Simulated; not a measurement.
Input:

Input:
```yaml
crystal:
  periodic: [false, false, false]
  atoms:
    - {symbol: Ag, position_ang: [-0.00000000, -0.00000000, -1.51076629]}
    - {symbol: I, position_ang: [0.00000000, 0.00000000, 1.33973614]}
basis:
  gaussian:
    orbitals: def2-TZVPD
hamiltonian:
  xc: {name: wB97X}
total_charge: -1
magnetization: {spin_polarized: true, initial_magnetization: 1}
```

Task: What final total energy does it print?

Result: -444.86685 Eh (wB97X/def2-TZVPD). The basis has 99 functions.
